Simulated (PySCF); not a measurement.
**Relativistic effects on the NMR shieldings of SMILES [AsH3+][BH2-]F, AsBFH$_{5}$**

Numbering as in the mapped SMILES `[F:1][BH2-:2][AsH3+:3]`; H(Xn) means a hydrogen on atom n.

[PySCF 2.14.0: GIAO shieldings; PBE0/pcJ-1 (dyall-v2z on As), gas phase, Gaussian nuclear model, structure from PBE0-D3(BJ)/def2-SVP]

Equivalent atoms are averaged.

Isotropic shieldings, without relativity:
```csv
atoms,σ (ppm)
As3,1746
F1,387.7
B2,96.8
H(B2),26.80
H(As3),27.67
```

**Question.** Give the shieldings of the two-component calculation and the changes.

**Answer.** 
```tsv
atoms	place against the nearest atom past Zn	scalar change	spin change	σ, full (ppm)
As3	itself	+3	+213	1962
F1	2 bonds away	-7.4	+4.4	384.8
B2	bonded	-1.7	+1.2	96.2
H(B2)	2 bonds away	-0.03	-0.09	26.67
H(As3)	bonded	-0.09	+0.92	28.50
```

Scalar change: spin-free X2C less non-relativistic. Spin change: spin–orbit X2C less spin-free X2C; at a heavy nucleus it also holds the spin-dependent field terms, which shield all compounds of the element alike (a few ppm at F already). Among H and C the largest spin change is at H(As3) (bonded): shielded by 0.92 ppm, so its chemical shift falls against a spin-free estimate.

**Question.** How much does spin–orbit coupling lower the total energy, and what happens to the HOMO–LUMO gap?

**Answer.** With screened-nuclear spin–orbit coupling the energy falls by 1.4 eV, nearly all of it in the cores of the heavy atoms; the gap stays at 8.08 eV.

Time and hardware: 3 timed runs behind this (PBE0/pcJ-1 As:dyall-v2z NMR shielding; inputs of 8 atoms) took 14 to 43 s of wall time each, on one thread of Intel Xeon Platinum 8488C. The hosts were shared with other jobs.
